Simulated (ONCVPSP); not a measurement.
Pseudopotential generation for Cm: ONCV, LDA (Perdew-Wang 92), scalar-relativistic.

curium (Cm), optimised norm-conserving Vanderbilt (ONCV), made with ONCVPSP 4.0.1 (LDA (Perdew-Wang 92), scalar-relativistic). Core [Xe] 4f14 5d10, reference 5f7 6s2 6p6 6d1 7s2. Waves: 6s+7s: rc 2.10 bohr, ncon 4, nbas 9, qcut 5.9 1/bohr, 2 projectors; 6p: rc 1.75 bohr, ncon 4, nbas 7, qcut 4.5 1/bohr, 2 projectors, debl 3 Ha; 6d: rc 2.90 bohr, ncon 3, nbas 6, qcut 3.7 1/bohr, 3 projectors, debl 1.9 Ha; 5f: rc 1.50 bohr, ncon 5, nbas 10, qcut 12.7 1/bohr, 2 projectors, debl 3.8 Ha. Local part: polynomial inside 1.45 bohr (lpopt 4, dvloc0 0 Ha). Core correction: Teter function, fcfact 4.25, rcfact 1.25.

All-electron outer shells of the reference configuration (LDA (PZ), scalar-relativistic, ld1.x):

| shell | level (eV) | outermost node (bohr) | outermost maximum (bohr) |
| --- | --- | --- | --- |
| 5d | -121.03 | 0.40 | 0.73 |
| 6s | -56.28 | 0.71 | 1.23 |
| 6p | -26.10 | 0.82 | 1.49 |
| 5f | -6.92 | 0.40 | 0.91 |
| 7s | -4.71 | 1.60 | 3.23 |
| 6d | -2.18 | 0.98 | 2.25 |

Q: Does the generator finish with these settings?

A: Yes, a potential is produced and its reference levels are reproduced.

Q: Estimate the cutoffs (Ha) at which the residual kinetic energy of the hardest occupied pseudo-wave falls to 1 and 0.1 mHa per electron.

A: 58 Ha and 66 Ha.

Q: What does a ghost test show?

A: No bound ghost flagged; GHOST(+) flagged for s at 97.1 eV.

Q: Which valence shell sets the plane-wave cutoff?

A: 5f: 58 Ha for 1 mHa per electron, against 39 Ha for 6p.

Its largest configuration-test error is -12 meV (5f7 6s2 6p6 6d1 7s0). 2 of 4 tests not solved or not reliable.

Timing: the ONCVPSP run behind this needed 5.9 s on one thread (processor not recorded).
